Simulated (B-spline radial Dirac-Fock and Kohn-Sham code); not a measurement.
**Magnetic form factor of the 3d shell of Ds⁸⁷⁺**

System: Ds⁸⁷⁺, configuration 1s2 2s2 2p6 3s2 3p6 3d5 (predicted ground configuration).

Input of the calculation (task.json; shells as n, l, electrons):

```json
{"items": [{
  "Z": 110,
  "q": 87,
  "cfg": [[1, 0, 2], [2, 0, 2], [2, 1, 6], [3, 0, 2], [3, 1, 6], [3, 2, 5]],
  "A": 282,
  "rrms": 6.0522,
  "do": ["scatter"],
  "s": [0.0, 0.04, 0.05, 0.07, 0.09, 0.11, 0.14, 0.18, 0.23, 0.3, 0.38, 0.48, 0.62, 0.79, 1.01, 1.28, 1.64, 2.1, 2.68, 3.42, 4.37, 5.58, 7.13],
  "pz": [0, 0.1, 0.2, 0.3, 0.4, 0.5, 0.6, 0.8, 1.0, 1.2, 1.4, 1.6, 1.8, 2.0, 2.5, 3.0, 4.0, 5.0, 7.0, 10.0, 15.0, 20.0, 30.0, 40.0, 60.0, 100.0],
  "hv_scatter": [1000, 2000, 8047.8, 20000, 30000, 50000, 200000, 500000]
}]}
```

Command: `python xray_run.py task.json out`

Method: configuration-average Dirac-Fock orbitals. Computed with a radial atomic solver. ⟨j_K⟩ is the integral of the 3d radial density with the spherical Bessel function j_K(4πsr), s = sin θ/λ.

```csv
s (Å⁻¹),⟨j0⟩,⟨j2⟩,⟨j4⟩
0,1.0000,0.0000,0.0000
0.04,0.9999,0.0001,0.0000
0.05,0.9998,0.0001,0.0000
0.07,0.9995,0.0002,0.0000
0.09,0.9992,0.0003,0.0000
0.11,0.9989,0.0004,0.0000
0.14,0.9982,0.0007,0.0000
0.18,0.9970,0.0012,0.0000
0.23,0.9951,0.0020,0.0000
0.3,0.9917,0.0033,0.0000
0.38,0.9867,0.0053,0.0000
0.48,0.9789,0.0084,0.0000
0.62,0.9650,0.0139,0.0001
0.79,0.9438,0.0222,0.0002
1.01,0.9097,0.0354,0.0005
1.28,0.8590,0.0546,0.0013
```

Radial moments of the shell: ⟨r²⟩ = 0.01259, ⟨r⁴⟩ = 0.0002657, ⟨r⁶⟩ = 8.447e-06 in powers of bohr.
